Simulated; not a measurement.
Starting geometry of a relaxation: ClH4O2Si2 (charge +1), drawn as O[Si](O)([SiH2+])Cl.

```xyz
9

O     -1.0091     1.5491     0.1854
Si     1.6358    -0.1528    -0.5964
Cl    -0.0576    -0.3146     2.4973
O     -1.3966    -1.2066    -0.1759
Si    -0.3353    -0.0085     0.4446
H     -1.1578     1.5990    -0.7924
H      2.1502     0.9964    -1.3556
H      2.4169    -1.3962    -0.5197
H     -2.2464    -1.0659     0.3126
```
Charge +1, spin multiplicity 1.

Q: Describe the outcome of relaxing it with PBE0-D3(BJ)/def2-TZVP, restricted.

A: After 30 energy evaluations the energy has fallen by 40.0 kcal/mol and it rearranges, SMILES [H]/[O+]=[Si](\O)[SiH2]Cl. Against the intended bonding: No longer counted as bonds: Cl3–Si5 (2.09 → 3.40 Å). Newly counted as bonds: Si2–Cl3 (3.53 → 2.02 Å). The end point (Cs): very flat minimum (lowest mode 7 cm⁻¹; its symmetry is not resolved).

Final geometry:
Bonds (Å): O1–Si5 1.579, O1–H6 0.963, Si2–Cl3 2.021, Si2–Si5 2.374, Si2–H7 1.474, Si2–H8 1.474, O4–Si5 1.579, O4–H9 0.963; angles (°): Si5–O1–H6 132.2, Cl3–Si2–Si5 101.0, Cl3–Si2–H7 113.6, Cl3–Si2–H8 113.6, Si5–Si2–H7 105.2, Si5–Si2–H8 105.2, H7–Si2–H8 116.3, Si5–O4–H9 132.2, O1–Si5–Si2 118.7, O1–Si5–O4 122.5, Si2–Si5–O4 118.6.

Bonds are judged by distance (1.2 times the sum of covalent radii, 1.32 for bridging hydrogen, 1.5 where pieces are held stiffly; atoms across a flat four-ring of two O, N, S or halogen bridges, and doubly bridged s-block atoms, are not joined).
